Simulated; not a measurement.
Results of a calculation; reference values are marked as such.
Fm III, configuration [Rn] 5f10 6d1 7s0.5 7p0.5 (fractional occupations, a model configuration).

Level of theory: Dirac Kohn-Sham, PBE, spin-unpolarised, spherical densities, finite nucleus; open shells are shared between the two j in proportion to 2j + 1; Fermi nuclear charge, rms radius 5.89 fm (estimated from 0.836 A^(1/3) + 0.57 fm) (a radial shooting solver on a logarithmic mesh with Libxc functionals).

Energy parts (eV):
total: -949124.64
kinetic: 1221534.43
electron-nucleus: -2502599.56
Hartree: 347171.46
exchange-correlation: -15230.96

Orbitals (lengths in bohr, moments of r in powers of bohr):
| orbital | occ. | eigenvalue (eV) | <r^2> |
|---|---|---|---|
| 1s1/2 | 2 | -142165.0 | 0.0002052 |
| 2s1/2 | 2 | -27454.28 | 0.002977 |
| 2p1/2 | 2 | -26594.21 | 0.002004 |
| 2p3/2 | 4 | -20748.20 | 0.003160 |
| 3s1/2 | 2 | -7130.053 | 0.01934 |
| 3p1/2 | 2 | -6726.999 | 0.01719 |
| 3p3/2 | 4 | -5350.884 | 0.02321 |
| 3d3/2 | 4 | -4715.360 | 0.01722 |
| 3d5/2 | 6 | -4450.941 | 0.01880 |
| 4s1/2 | 2 | -1921.216 | 0.08817 |
| 4p1/2 | 2 | -1732.865 | 0.08689 |
| 4p3/2 | 4 | -1359.278 | 0.1125 |
| 4d3/2 | 4 | -1061.565 | 0.1095 |
| 4d5/2 | 6 | -995.2295 | 0.1173 |
| 4f5/2 | 6 | -602.9867 | 0.1061 |
| 4f7/2 | 8 | -584.5596 | 0.1097 |
| 5s1/2 | 2 | -462.4282 | 0.3600 |
| 5p1/2 | 2 | -384.3914 | 0.3830 |
| 5p3/2 | 4 | -287.4516 | 0.4958 |
| 5d3/2 | 4 | -172.8934 | 0.5967 |
| 5d5/2 | 6 | -158.4630 | 0.6423 |
| 6s1/2 | 2 | -84.5991 | 1.691 |
| 6p1/2 | 2 | -60.5777 | 2.063 |
| 6p3/2 | 4 | -44.2700 | 2.873 |
| 5f5/2 | 4.28571 | -32.4238 | 1.255 |
| 5f7/2 | 5.71429 | -30.2431 | 1.330 |
| 7s1/2 | 0.5 | -18.9077 | 10.13 |
| 6d3/2 | 0.4 | -18.4257 | 5.902 |
| 6d5/2 | 0.6 | -17.2663 | 6.531 |
| 7p1/2 | 0.166667 | -13.9287 | 14.08 |
| 7p3/2 | 0.333333 | -11.8320 | 18.50 |

The highest occupied level is 7p3/2 at -11.832 eV. The electron density at the nucleus is 1.218e+07 e/bohr^3. The density falls to 0.001 e/bohr^3 at r = 4.40 bohr. Summed over all electrons, <r^2> = 65.37 bohr^2, which gives a Langevin (diamagnetic) susceptibility term of -51.8 x 10^-6 cm^3/mol.

Run time: the run behind this took 0.41 s (wall time) on one thread (processor not recorded).
